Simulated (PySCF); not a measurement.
# Bonding in [PtH(CO)3]-

Compound: [PtH(CO)3]-, C3HO3Pt (charge -1 and singlet state).
Cartesian coordinates in Å at the PBE0-D3(BJ)/def2-SVP level; atoms count from 1:
```
atom  x, y, z in Å
Pt1    0.0308   -0.0134    0.0776
H2     0.0851   -0.0206    1.7552
C3     1.9190    0.0056   -0.3097
O4     3.0691    0.0170   -0.4455
C5    -0.9503    1.6152   -0.2356
O6    -1.5543    2.5978   -0.3379
C7    -0.9343   -1.6489   -0.2413
O8    -1.5268   -2.6382   -0.3465
```

Bond orders from the PBE0/pcSseg-1 (def2-TZVP on Pt) density (PySCF). Geometry: PBE0-D3(BJ)/def2-SVP; no solvent, vibrations or thermal averaging. Atoms past krypton carry effective core potentials; spin–orbit coupling is left out. The pcSseg-1 basis has no diffuse functions, a weakness for an anion.

Set the Mayer orders of the bonds beside their lengths.

```
  bond  length (Å)  Mayer order
Pt1–H2       1.678        0.729
Pt1–C3       1.928        1.092
Pt1–C5       1.927        1.092
Pt1–C7       1.926        1.095
 C3–O4       1.158        2.095
 C5–O6       1.158        2.096
 C7–O8       1.158        2.095
```

Sum the orders of all bonds at each heavy atom with more than one neighbour.

Pt1 4.008, C3 3.187, C5 3.188, C7 3.190. Orders between atoms that aren't bonded are not in these sums.

The Mayer order sums products of elements of PS (density times overlap matrix) between the two atoms' basis functions, so it depends on the basis set.

Timing: the PBE0/pcSseg-1 Pt:def2-TZVP NMR shielding run behind this (8 atoms in its input) took 20 s on one thread of Arm Neoverse V2, with a peak memory of 0.82 GiB. The host was shared, so the time is rough.
